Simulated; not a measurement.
Born–Oppenheimer molecular dynamics of F2GeH2O (6 atoms, charge 0, multiplicity 1). It starts at the highest image of a converged band. Of that band: Neighbouring images differ by up to 3.3 eV, so the band resolves the path poorly. A vibrational analysis at the climbing image gives one clearly imaginary mode, 1951i cm⁻¹: a first-order saddle point.

These are results of RHF/def2-SVP, not measurements.

- ensemble: NVE (velocity Verlet)
- time step: 0.5 fs
- steps asked: 200
- starting velocities drawn for: 100 K
- seed: 5301

Frames 0.5 fs apart, positions in Å.

Velocities at 45 fs (Å/ps):

```
Ge -8.32 -0.05 -0.12
H 203.69 6.85 30.37
O 8.52 2.38 -0.25
H 35.32 15.14 33.94
F 8.93 3.33 -0.84
F 3.01 -6.30 -1.90
```

```xyz
6
Properties=species:S:1:pos:R:3 time_fs=45 energy_less_start_eV=-2.773 T=5458
Ge -0.165 0.047 0.351
H -0.879 0.116 1.938
O 1.620 -0.104 0.381
H 2.238 0.015 -0.328
F -0.440 1.392 -0.732
F -0.619 -1.424 -0.487
6
Properties=species:S:1:pos:R:3 time_fs=45.5 energy_less_start_eV=-2.808 T=5525
Ge -0.169 0.047 0.351
H -0.776 0.120 1.949
O 1.624 -0.103 0.381
H 2.255 0.023 -0.311
F -0.435 1.394 -0.733
F -0.617 -1.427 -0.488
6
Properties=species:S:1:pos:R:3 time_fs=46 energy_less_start_eV=-2.820 T=5547
Ge -0.173 0.047 0.351
H -0.671 0.123 1.954
O 1.628 -0.102 0.381
H 2.271 0.031 -0.295
F -0.431 1.395 -0.733
F -0.616 -1.430 -0.488
6
Properties=species:S:1:pos:R:3 time_fs=46.5 energy_less_start_eV=-2.802 T=5512
Ge -0.177 0.047 0.351
H -0.564 0.127 1.952
O 1.631 -0.101 0.382
H 2.286 0.039 -0.280
F -0.427 1.397 -0.733
F -0.614 -1.433 -0.489
6
Properties=species:S:1:pos:R:3 time_fs=47 energy_less_start_eV=-2.751 T=5413
Ge -0.181 0.047 0.351
H -0.458 0.131 1.944
O 1.635 -0.099 0.382
H 2.299 0.048 -0.266
F -0.422 1.398 -0.733
F -0.613 -1.435 -0.490
6
Properties=species:S:1:pos:R:3 time_fs=47.5 energy_less_start_eV=-2.663 T=5244
Ge -0.185 0.047 0.351
H -0.353 0.134 1.931
O 1.637 -0.098 0.383
H 2.312 0.056 -0.254
F -0.418 1.399 -0.733
F -0.611 -1.438 -0.490
6
Properties=species:S:1:pos:R:3 time_fs=48 energy_less_start_eV=-2.540 T=5005
Ge -0.189 0.047 0.351
H -0.251 0.138 1.914
O 1.640 -0.097 0.383
H 2.324 0.066 -0.242
F -0.414 1.399 -0.732
F -0.610 -1.440 -0.491
6
Properties=species:S:1:pos:R:3 time_fs=48.5 energy_less_start_eV=-2.382 T=4701
Ge -0.192 0.047 0.351
H -0.151 0.142 1.894
O 1.642 -0.095 0.384
H 2.335 0.075 -0.232
F -0.410 1.400 -0.732
F -0.609 -1.441 -0.491
6
Properties=species:S:1:pos:R:3 time_fs=49 energy_less_start_eV=-2.195 T=4341
Ge -0.195 0.046 0.351
H -0.055 0.146 1.872
O 1.644 -0.094 0.385
H 2.345 0.084 -0.223
F -0.406 1.401 -0.731
F -0.608 -1.443 -0.491
6
Properties=species:S:1:pos:R:3 time_fs=49.5 energy_less_start_eV=-1.988 T=3941
Ge -0.198 0.046 0.350
H 0.037 0.150 1.849
O 1.646 -0.093 0.386
H 2.354 0.094 -0.215
F -0.402 1.401 -0.730
F -0.607 -1.444 -0.491
6
Properties=species:S:1:pos:R:3 time_fs=50 energy_less_start_eV=-1.768 T=3517
Ge -0.201 0.046 0.350
H 0.124 0.154 1.827
O 1.647 -0.091 0.387
H 2.361 0.103 -0.208
F -0.398 1.401 -0.729
F -0.606 -1.445 -0.491
6
Properties=species:S:1:pos:R:3 time_fs=50.5 energy_less_start_eV=-1.544 T=3086
Ge -0.204 0.046 0.350
H 0.205 0.159 1.805
O 1.648 -0.090 0.388
H 2.366 0.113 -0.201
F -0.395 1.401 -0.728
F -0.605 -1.446 -0.490
```

Of the whole run (100 fs, mean temperature of the second half 2987 K): The conserved energy stayed within 0.68 meV per atom of its start (net change -0.48 meV per atom), so the integration is sound. The kinetic energy rose, since the run started high on the potential surface and went downhill. A run of 0.1 ps of so small a system gives no equilibrium averages. The orbitals stay closed-shell, which can raise the energy where a bond breaks towards radicals; this wasn't checked here.

Time of the run: 5 min on 1 thread of Arm Neoverse V1, with other jobs on the host, peak memory 0.16 GiB.
